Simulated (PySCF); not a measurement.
H4F2O3Si2, singlet, geometry from GFN2-xTB; HF/6-31G, IEF-PCM(dimethylsulfoxide) run with PySCF.

PySCF was given this input:
```python
from pyscf import gto, scf, solvent

mol = gto.Mole()
mol.atom = '''
    Si    1.172680    0.590953    0.233958
    F     2.267271   -0.248338   -0.597084
    F     1.185164    1.957706   -0.617377
    Si   -0.854857   -0.418643    0.144439
    O    -1.196430   -1.179791   -1.261432
    O    -2.116737    0.573416    0.384879
    O    -0.777422   -1.416675    1.421280
    H     1.836772    0.937182    1.476850
    H    -0.598279   -1.812842   -1.646331
    H    -2.471497    1.082184   -0.337607
    H    -1.563727   -1.818788    1.781873
'''
mol.basis = '6-31g'
mol.charge = 0
mol.spin = 0
mol.verbose = 4
mol.build()

mf = scf.RHF(mol)
mf = mf.PCM()
mf.with_solvent.method = 'IEF-PCM'
mf.with_solvent.eps = 46.826
mf.with_solvent.vdw_scale = 1.0
mf.kernel()
```

Task: Write the output that PySCF gives for this input, abridged.

Result: 
```
PySCF version 2.14.0

[INPUT] verbose = 4
[INPUT] num. atoms = 11
[INPUT] num. electrons = 74
[INPUT] charge = 0
[INPUT] spin (= nelec alpha-beta = 2S) = 0
[INPUT] symmetry False subgroup None
[INPUT] Mole.unit = angstrom
[INPUT] Symbol           X                Y                Z      unit          X                Y                Z       unit  Magmom
[INPUT]  1 Si     1.172680000000   0.590953000000   0.233958000000 AA    2.216044031755   1.116739322490   0.442116544651 Bohr   0.0
[INPUT]  2 F      2.267271000000  -0.248338000000  -0.597084000000 AA    4.284521240169  -0.469290806322  -1.128325233360 Bohr   0.0
[INPUT]  3 F      1.185164000000   1.957706000000  -0.617377000000 AA    2.239635372694   3.699528172418  -1.166673445606 Bohr   0.0
[INPUT]  4 Si    -0.854857000000  -0.418643000000   0.144439000000 AA   -1.615445605667  -0.791120613966   0.272950151706 Bohr   0.0
[INPUT]  5 O     -1.196430000000  -1.179791000000  -1.261432000000 AA   -2.260925027213  -2.229481874227  -2.383761004762 Bohr   0.0
[INPUT]  6 O     -2.116737000000   0.573416000000   0.384879000000 AA   -4.000053207733   1.083599195444   0.727315901096 Bohr   0.0
[INPUT]  7 O     -0.777422000000  -1.416675000000   1.421280000000 AA   -1.469114663212  -2.677127757518   2.685829946322 Bohr   0.0
[INPUT]  8 H      1.836772000000   0.937182000000   1.476850000000 AA    3.470996033270   1.771017308872   2.790842027064 Bohr   0.0
[INPUT]  9 H     -0.598279000000  -1.812842000000  -1.646331000000 AA   -1.130583456079  -3.425774887109  -3.111114700381 Bohr   0.0
[INPUT] 10 H     -2.471497000000   1.082184000000  -0.337607000000 AA   -4.670452447684   2.045031376386  -0.637984767736 Bohr   0.0
[INPUT] 11 H     -1.563727000000  -1.818788000000   1.781873000000 AA   -2.955015763588  -3.437011198645   3.367251958757 Bohr   0.0

nuclear repulsion = 506.935849786767
number of shells = 47
number of NR pGTOs = 218
number of NR cGTOs = 79
basis = 6-31g
ecp = {}

******** <class 'pyscf.solvent._attach_solvent.PCMRHF'> ********
method = PCMRHF
initial guess = minao
damping factor = 0
level_shift factor = 0
DIIS = <class 'pyscf.scf.diis.CDIIS'>
diis_start_cycle = 1
diis_space = 8
diis_damp = 0
SCF conv_tol = 1e-09
SCF conv_tol_grad = None
SCF max_cycles = 50
direct_scf = True
direct_scf_tol = 1e-13
******** <class 'pyscf.solvent.pcm.PCM'> (In testing) ********

WARN: PCM is an experimental feature. It is still in testing.
Features and APIs may be changed in the future.

lebedev_order = 29 (302 grids per sphere)
eps = 46.826
frozen = False
Set gradient conv threshold to 3.16228e-05
Initial guess from minao.
PCM E_diel = -0.0022027671951167
Solvent Energy = -0.0022027671951167
init E= -1004.49660885846
  HOMO = -0.297233408347642  LUMO = 0.054156291255639  gap/eV = 9.56180
PCM E_diel = -0.0798119284856623
Solvent Energy = -0.0798119284856623
cycle= 1 E= -1003.49646796064  delta_E=    1  |g|= 0.914  |ddm|= 3.06
  HOMO = -0.420753776579647  LUMO = 0.10420101665713  gap/eV = 14.28475
PCM E_diel = -0.0622199573865516
Solvent Energy = -0.0622199573865516
cycle= 2 E= -1003.62528478841  delta_E= -0.129  |g|= 0.519  |ddm|= 1.15
  HOMO = -0.443752611531888  LUMO = 0.107133946115644  gap/eV = 14.99039
PCM E_diel = -0.0689322311101987
Solvent Energy = -0.0689322311101987
cycle= 3 E= -1003.67173140136  delta_E= -0.0464  |g|= 0.0471  |ddm|= 0.358
  HOMO = -0.435407147247215  LUMO = 0.11688398337887  gap/eV = 15.02861
PCM E_diel = -0.0694787446301787
Solvent Energy = -0.0694787446301787
cycle= 4 E= -1003.67268644137  delta_E= -0.000955  |g|= 0.00711  |ddm|= 0.0941
  HOMO = -0.436923314669773  LUMO = 0.116197437929063  gap/eV = 15.05118
PCM E_diel = -0.0697155269625819
Solvent Energy = -0.0697155269625819
cycle= 5 E= -1003.67271763359  delta_E= -3.12e-05  |g|= 0.00241  |ddm|= 0.0185
  HOMO = -0.436850506733252  LUMO = 0.116242041160272  gap/eV = 15.05041
PCM E_diel = -0.0697648878753161
Solvent Energy = -0.0697648878753161
cycle= 6 E= -1003.67271982675  delta_E= -2.19e-06  |g|= 0.001  |ddm|= 0.00381
  HOMO = -0.436804998258723  LUMO = 0.116301199720387  gap/eV = 15.05079
PCM E_diel = -0.0697846030083649
Solvent Energy = -0.0697846030083649
cycle= 7 E= -1003.6727202149  delta_E= -3.88e-07  |g|= 0.00017  |ddm|= 0.00159
  HOMO = -0.43679546726905  LUMO = 0.116299197848062  gap/eV = 15.05047
PCM E_diel = -0.0697851665515413
Solvent Energy = -0.0697851665515413
cycle= 8 E= -1003.67272023567  delta_E= -2.08e-08  |g|= 3.33e-05  |ddm|= 0.000463
  HOMO = -0.436793544760314  LUMO = 0.11629782688294  gap/eV = 15.05038
PCM E_diel = -0.0697848645941073
Solvent Energy = -0.0697848645941073
cycle= 9 E= -1003.67272023621  delta_E= -5.45e-10  |g|= 1.49e-05  |ddm|= 7.91e-05
  HOMO = -0.436794082252645  LUMO = 0.116297607976665  gap/eV = 15.05039
PCM E_diel = -0.0697848283151376
Solvent Energy = -0.0697848283151376
Extra cycle  E= -1003.67272023627  delta_E= -6.03e-11  |g|= 8.3e-06  |ddm|= 2.18e-05
converged SCF energy = -1003.67272023627
```
